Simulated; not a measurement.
Ac III, configuration [Rn] 7s1.

Calculated with a radial shooting solver on a logarithmic mesh with Libxc functionals: scalar-relativistic Kohn-Sham, LDA (Slater exchange, VWN5 correlation), spin-polarised, spherical densities, finite nucleus; open shells are filled with parallel spins first (spin-orbit coupling, left out, can overturn this in heavy ions); Fermi nuclear charge, rms radius 5.6697 fm.

Energy parts (Ry):
part                        energy
total                  -51355.7207
kinetic                 59531.6371
electron-nucleus      -129201.2600
Hartree                 19176.5802
exchange-correlation     -862.6780

Orbitals (lengths in bohr, moments of r in powers of bohr; <r^-3> diverges for s and p1/2):
orbital  occ.  eigenvalue (Ry)       <r^4>   <1/r>  <r^-3>      <r>
1s up       1        -7858.750   2.339e-07   115.6       -  0.01434
1s down     1        -7858.749   2.339e-07   115.6       -  0.01434
2s up       1        -1451.939  0.00003254   27.23       -  0.06025
2s down     1        -1451.938  0.00003254   27.23       -  0.06025
2p up       3        -1220.750  0.00002866   23.15   41270  0.05564
2p down     3        -1220.750  0.00002866   23.15   41270  0.05564
3s up       1        -362.8560    0.001152   10.06       -   0.1554
3s down     1        -362.8556    0.001152   10.06       -   0.1554
3p up       3        -298.0785    0.001341   8.905    9878   0.1588
3p down     3        -298.0781    0.001341   8.905    9878   0.1588
3d up       5        -238.6994    0.001032   8.295    1131   0.1443
3d down     5        -238.6990    0.001032   8.295    1131   0.1443
4s up       1        -90.87897     0.02381   4.379       -   0.3380
4s down     1        -90.87831     0.02381   4.379       -   0.3380
4p up       3        -69.67478     0.03263   3.883    2550   0.3628
4p down     3        -69.67406     0.03263   3.883    2550   0.3628
4d up       5        -47.28680     0.04167   3.506   263.9   0.3775
4d down     5        -47.28601     0.04167   3.506   263.9   0.3775
4f up       7        -23.18283     0.05186   3.154   57.71   0.3788
4f down     7        -23.18203     0.05186   3.154   57.71   0.3788
5s up       1        -20.34658      0.4570   1.946       -   0.7139
5s down     1        -20.34503      0.4569   1.946       -   0.7138
5p up       3        -13.92095      0.7587   1.682   575.2   0.8045
5p down     3        -13.91901      0.7585   1.682   575.3   0.8044
5d up       5         -6.94214       1.686   1.373   46.81   0.9607
5d down     5         -6.93933       1.685   1.373   46.82   0.9606
6s up       1         -4.03194       11.44  0.8236       -    1.591
6s down     1         -4.02609       11.35  0.8244       -    1.589
6p up       3         -2.50618       26.63  0.6616   92.42    1.946
6p down     3         -2.49430       25.91  0.6648   93.40    1.936
7s up       1         -1.12052       309.2  0.3447       -    3.663
7s down     0         -1.06886       319.5  0.3445       -    3.677

The highest occupied level is 7s up at -15.245 eV. The density falls to 0.001 e/bohr^3 at r = 4.52 bohr. Summed over all electrons, <r^2> = 67.54 bohr^2, which gives a Langevin (diamagnetic) susceptibility term of -53.5 x 10^-6 cm^3/mol.

Cost: the run behind this took 0.29 s of wall time on one thread (processor not recorded).
